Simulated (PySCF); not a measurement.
Compound: mer-Mo(NH3)3(CO)3, C3H9MoN3O3 (singlet state).
Cartesian coordinates in Å at the PBE0-D3(BJ)/def2-SVP level; atoms count from 1:
```
atom  x, y, z in Å
Mo1   -0.2759    0.0066    0.0017
N2    -0.1412   -0.0209    2.2840
H3    -0.9056   -0.6150    2.5988
H4    -0.3043    0.8973    2.6926
H5     0.7086   -0.3946    2.7099
N6    -0.1234    0.0204   -2.2790
H7    -0.3897    0.9260   -2.6606
H8    -0.8115   -0.6477   -2.6204
H9     0.7673   -0.2360   -2.7085
N10    2.0833   -0.0424    0.0167
H11    2.4731   -0.9837    0.0182
H12    2.4637    0.4385    0.8316
H13    2.4770    0.4405   -0.7908
C14   -2.1915    0.0554   -0.0061
O15   -3.3641    0.0822   -0.0076
C16   -0.4443    2.0031    0.0184
O17   -0.6826    3.1419    0.0303
C18   -0.5503   -1.9769   -0.0159
O19   -0.8514   -3.1012   -0.0288
```

Level of theory: TDDFT PBE0/def2-SVPD, vertical, gas phase, core orbitals frozen in the response, def2 core potentials past Kr in PySCF. Spin–orbit coupling is left out.

Kohn–Sham orbitals with the atoms that hold most of them (Löwdin shares over 4%, at most four atoms; ? is withheld):

| orbital | ε (eV) | atoms |
| --- | --- | --- |
| LUMO+2 | -0.05 | Mo1 17%, C18 14%, C16 14%, O19 10% |
| LUMO+1 | -0.65 | Mo1 24%, C16 13%, C18 12%, O17 11% |
| LUMO | -1.01 | Mo1 30%, H13 8%, H12 8%, H11 8% |
| HOMO | ? | ? |
| HOMO-1 | -4.51 | ? |
| HOMO-2 | -4.97 | Mo1 49%, C16 9%, C18 9%, O15 8% |
| HOMO-3 | -9.42 | C16 21%, C18 21%, O15 17%, Mo1 14% |

Task: Give the leading atoms of the HOMO-1.

Result: Mo1 (bonded to 3 C and 3 N) 56%; C16 (bonded to Mo and O) 10%; C18 (bonded to Mo and O) 10%; O17 (bonded to C) 8%. By element: molybdenum 56%, carbon 19% or more, oxygen 8% or more.

Task: Which atoms hold the HOMO, and with what shares?

Result: Mo1 (bonded to 3 C and 3 N) 57%; C14 (bonded to Mo and O) 15%; O15 (bonded to C) 14%.

Task: What is the HOMO energy, and the HOMO–LUMO gap?

Result: ε(HOMO) = -4.13 eV; the gap is 3.12 eV (0.1146 hartree).

Task: The HOMO–LUMO gap is 3.12 eV. Where does the response calculation put the lowest singlet, and from which orbitals?

Result: S1 is at 2.06 eV (f = 0.0005), 1.06 eV below the gap, made of HOMO→LUMO (94%). 

Task: Give energy, strength and leading configuration of S1, S2, S3 and S6, and follow the Löwdin shares of the leading atoms from the occupied to the empty orbital.

Result: 
- S1 (2.06 eV, f 0.0005), HOMO→LUMO (94%): Mo1 57% → 30%, C14 15% → at most 8%, H13 at most 4% → 8%; the Löwdin share of molybdenum is 57% in HOMO and 30% in LUMO
- S2 (2.29 eV, f 0.0004), HOMO→LUMO+1 (97%): Mo1 57% → 24%, C14 15% → at most 12%, C16 at most 4% → 13%; the Löwdin share of molybdenum is 57% in HOMO and 24% in LUMO+1
- S3 (2.33 eV, f 0.0000), HOMO-1→LUMO (90%): Mo1 56% → 30%, C16 10% → at most 8%, H13 at most 8% → 8%; the Löwdin share of molybdenum is 56% in HOMO-1 and 30% in LUMO
- S6 (2.94 eV, f 0.0000), HOMO-2→LUMO+1 (92%): Mo1 49% → 24%, C16 9% → 13%; the Löwdin share of molybdenum is 49% in HOMO-2 and 24% in LUMO+1

Löwdin shares depend on the basis, the more so with diffuse functions.

The TDDFT PBE0/def2-SVPD run behind this (19 atoms in its input) took 2.5 min of wall time on one thread of Arm Neoverse V1, with a peak memory of 1.5 GiB. The host was shared with other jobs, which can slow a run.
